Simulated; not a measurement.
Compare A (`C#C[SiH2]C[SiH3]`) with its isomer B (`C=C=C[SiH2][SiH3]`).

Calculated with an electronic-structure code (gas phase, PBE0-D4/def2-TZVP geometries, no zero-point term in ΔE). CBS: MP2 limit from def2 TZ/QZ plus the TZ coupled-cluster correction, frozen cores. Functionals use def2-TZVPP. B3LYP here is the variant with VWN-RPA as its local correlation; programs differ in this. One conformer a species, not always the lowest.

A:

```xyz
13

C    -0.070    0.834   -3.429
C     0.239    0.379   -2.355
Si    0.680   -0.294   -0.714
C    -0.563    0.243    0.570
Si   -0.213   -0.381    2.301
H    -0.338    1.233   -4.381
H     0.716   -1.776   -0.814
H     2.037    0.196   -0.361
H    -0.594    1.338    0.586
H    -1.555   -0.102    0.260
H    -1.250    0.096    3.255
H    -0.203   -1.868    2.319
H     1.114    0.103    2.764
```

B:

```xyz
13

C     2.7828   -1.0889   -0.3694
C     1.4949   -1.0227   -0.5346
C     0.2021   -0.9434   -0.6600
Si   -0.8767   -0.3148    0.7246
Si   -1.8438    1.7343    0.1300
H     3.2531   -1.9911    0.0068
H     3.4220   -0.2466   -0.6110
H    -0.2513   -1.2313   -1.6074
H    -0.0455   -0.1595    1.9469
H    -1.9647   -1.2956    0.9998
H    -0.7878    2.7608   -0.0825
H    -2.6150    1.5843   -1.1349
H    -2.7701    2.2147    1.1917
```

Which isomer does CCSD(T)/CBS put lower? Give the gap. (An estimate is asked.)

The calculation gave: A, by 13.2 kcal/mol.

Give E(B) − E(A) in kcal/mol with MP2/def2-TZVPP, CCSD/def2-TZVPP, r2SCAN-D4, HF/def2-TZVPP, PBE-D4, B3LYP, PBE0-D4. (Estimate.)

Computed: MP2/def2-TZVPP 17.1, CCSD/def2-TZVPP 13.0, r2SCAN-D4 6.6, HF/def2-TZVPP 13.2, PBE-D4 2.9, B3LYP 6.9, PBE0-D4 5.4. None reverses the order clearly.

Largest T1 diagnostic: 0.013.

From PBE to PBE0 (25 % exact exchange), in def2-TZVPP and without D4, E(B) − E(A) moves by +2.5 kcal/mol.

Wall-clock times of runs on species here (13 atoms): PBE-D4/def2-TZVPP single point (2 runs), 3 to 3.1 s each; PBE0-D4/def2-TZVPP single point (2 runs), 3.7 to 3.8 s each; r2SCAN-D4/def2-TZVPP single point (2 runs), 5.5 to 6 s each; PBE0-D4/def2-TZVP relaxation (2 runs), 21 to 72 s each; CCSD(T)/def2-TZVPP single point (2 runs), 3.4 to 3.5 min each. They ran on 4 threads of Arm Neoverse V1. The hosts were shared, and the program was a development build.
